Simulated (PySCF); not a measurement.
C₅H₆F₂O₂S.
Cartesian coordinates in Å at the GFN2-xTB level; atoms count from 1:
```xyz
16
C5H6F2O2S angstrom
C     -2.1985   -0.3550    0.0937
C     -0.7541    0.0087    0.1429
C     -0.2096    1.1726   -0.2194
C      1.2620    1.3047   -0.1828
S      1.7487   -0.4505   -0.4513
O      2.9908   -0.7785    0.1705
O      1.5495   -0.8072   -1.8208
C      0.2432   -1.0137    0.5530
F     -0.1122   -2.2891    0.3425
F      0.6338   -0.9198    1.8491
H     -2.3397   -1.2190   -0.5546
H     -2.7867    0.4773   -0.2806
H     -2.5490   -0.6275    1.0888
H     -0.8135    1.9857   -0.5908
H      1.6673    1.5552    0.7944
H      1.6604    1.9651   -0.9460
```

Probes without a nucleus sit at each ring's centroid and 1 Å off its mean plane on both sides; NICS is minus the shielding there, NICSzz its component along the normal. Level: GIAO PBE0/pcSseg-1 (PySCF, non-relativistic, gas phase) on the GFN2-xTB geometry, one conformer.

Ring bond lengths (Å), with Mayer bond orders in brackets: C2–C3 1.335 (1.79), C3–C4 1.478 (1.03), C4–S5 1.841 (0.82), S5–C8 1.895 (0.76), C8–C2 1.486 (0.92).

Q: What do the NICS probes read (ppm)?

A: 
| ring | type | NICS(0) | NICS(1), two faces | NICS(1)zz, two faces | rms pucker (Å) | centre to ring atoms, mean (Å) |
| --- | --- | --- | --- | --- | --- | --- |
| C2–C3–C4–S5–C8 | 5-membered ring with S; formal bonds 1 double, 4 single | -4.0 | -5.3 / -2.1 | -4.6 / -0.3 | 0.22 | 1.34 |

Q: What do they say, and how far can they be read as aromaticity?

A: 
- C2–C3–C4–S5–C8: mean NICS(1)zz -2.4 ppm, near zero. C4, S5, C8 have four or more neighbours, and the NICS criterion for π rings isn't applied. The two faces differ by 4.3 ppm, so no symmetry operation interchanges them.

Q: At the first NICS(1) probe listed for ring C2–C3–C4–S5–C8, 1 Å off the ring, what do the in-plane components average?

A: The isotropic value is a third of the trace: (3 × -5.3 − (-4.6))/2 = -5.6 ppm.

Hardware: one thread of an Arm Neoverse N1, shared host with 64 logical CPUs at a one-minute load of 59. Cost: 66 s wall, 0.86 GiB resident at most. This is the whole shielding run at PBE0/pcSseg-1, SCF included.
